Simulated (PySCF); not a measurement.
Gas-phase reaction: GaCl2NH2 + HF = GaCl2 + F + NH3. Level: ωB97X-V/def2-TZVP†; standard pressure 1 bar.

Computed with PySCF and rigid-rotor harmonic-oscillator thermochemistry at 1 bar. † marks an energy on the PBE0/def2-TZVP geometry and frequencies. Open shells (unrestricted): GaCl2 (multiplicity 2), F (multiplicity 2, electronic degeneracy 6); the rest are closed-shell singlets. Spin-orbit splitting is ignored; it lowers the true energy and changes the entropy of F. Ga: all electrons, no relativistic terms. GaCl2NH2, GaCl2: computed as isolated molecules; such fragments, hydroxides, amides, oligomers or adducts are transient or little studied in the gas. The harmonic model lacks anharmonicity and excited electronic states, which grow with temperature; levels with a mode under 35 cm⁻¹ are left out. Soft modes under 120 cm⁻¹ make the harmonic entropy rough for GaCl2NH2, GaCl2.

| T (K) | 1000/T (1/K) | log10 K |
|---|---|---|
| 600 | 1.6667 | -35.47 |
| 800 | 1.2500 | -25.00 |
| 1000 | 1.0000 | -18.74 |
| 1200 | 0.8333 | -14.59 |
| 1400 | 0.7143 | -11.64 |
| 1600 | 0.6250 | ? |

Task: Fit log10 K = a + b·(1000/T) to the five rows, get the mean ΔH° and ΔS°, and predict log10 K at 1600 K.

Result: Means: 1000/T = 1.0929, log10 K = -21.088. Sums of products about the means: Sxy = -14.34899, Sxx = 0.573287, so b = Sxy/Sxx = -25.03 and a = -21.088 − (-25.03)×1.0929 = 6.27.
ΔH° = −R ln 10 × 1000 K × b = −19.145 × (-25.03) = 479 kJ; ΔS° = R ln 10 × a = 120 J/K. The run's own values go from 482 kJ and 125 J/K at 600 K to 472 kJ and 114 J/K at 1600 K.
Prediction at 1600 K: 6.27 + (-25.03)×0.6250 = -9.37. The computed value is -9.43, 0.06 from the line.
For scale, ΔH°(298 K) is 486 kJ at this level, 479 kJ at ωB97M-V/def2-TZVP†, and runs from 284 to 572 kJ over the 20 levels computed.
